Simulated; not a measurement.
The same path of C3H11FSi2 (17 atoms, charge 0, multiplicity 1) was run twice with different band settings. The coordinate that changes most is the dihedral C1–C2–C3–Si5.

Computed with an electronic-structure code, RKS CAM-B3LYP/STO-3G.

Relaxed end points:

```xyz
17
Properties=species:S:1:pos:R:3
C 1.622 -1.877 -0.106
C 1.275 -0.756 -1.116
C 0.591 0.487 -0.433
F 1.433 0.973 0.593
Si -1.182 0.124 0.195
Si -2.121 1.956 1.092
H 2.208 -2.666 -0.593
H 0.714 -2.330 0.311
H 2.212 -1.463 0.721
H 2.203 -0.417 -1.602
H 0.614 -1.144 -1.905
H 0.514 1.272 -1.221
H -1.143 -0.948 1.156
H -1.942 -0.338 -0.938
H -2.111 3.048 0.155
H -3.489 1.701 1.457
H -1.418 2.377 2.273
```

```xyz
17
Properties=species:S:1:pos:R:3
C 1.193 -2.019 -0.876
C 1.667 -0.625 -0.397
C 0.542 0.469 -0.501
F 1.113 1.739 -0.249
Si -0.948 0.122 0.654
Si -2.122 1.998 1.036
H 2.021 -2.738 -0.836
H 0.829 -1.969 -1.910
H 0.380 -2.399 -0.244
H 2.021 -0.692 0.643
H 2.520 -0.301 -1.012
H 0.178 0.455 -1.554
H -0.456 -0.438 1.886
H -1.775 -0.876 0.025
H -2.594 2.571 -0.195
H -3.268 1.719 1.860
H -1.322 2.985 1.711
```

Common settings: movable images 5; climbing image yes; spring 5.0 eV/Å²; optimiser quadratic models (default); start path through a guess of the saddle point; iteration limit 53; end points relaxed.

| run | force threshold |
| --- | --- |
| 1 | 0.05 eV/Å |
| 2 | 0.5 eV/Å |

(1) What does each run give, and how far can it be trusted?

Results:

(1) Run 1: converged after 5 iterations, highest image 0.147 eV above the first end. A vibrational analysis at the climbing image gives one clearly imaginary mode, 104i cm⁻¹: a first-order saddle point.
Run 2: converged after 3 iterations, highest image 0.152 eV above the first end. The threshold of 0.5 eV/Å is loose, so the images may lie well off the minimum-energy path. The order of the stationary point at the top wasn't checked.
Limits of this set-up: minimal basis.

Wall times: CAM-B3LYP/STO-3G relaxation (2 runs, 17 atoms), 38 to 66 s each; CAM-B3LYP/STO-3G path search (2 runs, 17 atoms), 92 s to 2.1 min each; CAM-B3LYP/STO-3G vibrational analysis, 5.1 min. They ran on one thread of Arm Neoverse V2. Launch command: `dft run input.yaml --threads 1 --pin off --max-ram 2048MiB --backend cpu --events-out ev --progress --plain --runs-dir out`. The times give a sense of scale, and aren't a controlled comparison. The hosts were shared with other jobs. The program was a development build.
